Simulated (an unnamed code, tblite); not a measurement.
Cost and result up the ladder for GaMe2(CCH) (C₄H₇Ga) (12 atoms). The state is a singlet with charge 0. Geometry: PBE0-D4/def2-SVP.

```xyz
12

Ga    0.001    0.061   -0.010
C    -0.872    1.179    1.346
H    -1.746    1.689    0.908
H    -0.188    1.966    1.701
H    -1.211    0.588    2.208
C     0.873    0.771   -1.618
H     1.751    1.374   -1.336
H     0.191    1.440   -2.169
H     1.205   -0.030   -2.293
C     0.002   -1.852    0.256
C    -0.002   -3.061    0.427
H    -0.005   -4.126    0.579
```

The unnamed code on 4 threads of Intel Xeon Platinum 8259CL on a shared host; xTB runs through tblite. Times are rough, summed over both states, and most runs start from the orbitals of an earlier one. No level here is sound enough to serve as a yardstick. The other state is a triplet.

The xTB rows come from tblite.

xTB has no spin-polarisation term.

```csv
level,functions,wall time,vertical triplet (eV)
GFN2-xTB,32,-,5.25
GFN1-xTB,39,-,5.45
PBE-D4/def2-TZVP,214,6.1 s,4.13
r2SCAN-D4/def2-TZVP (with forces),214,21 s,4.18
```
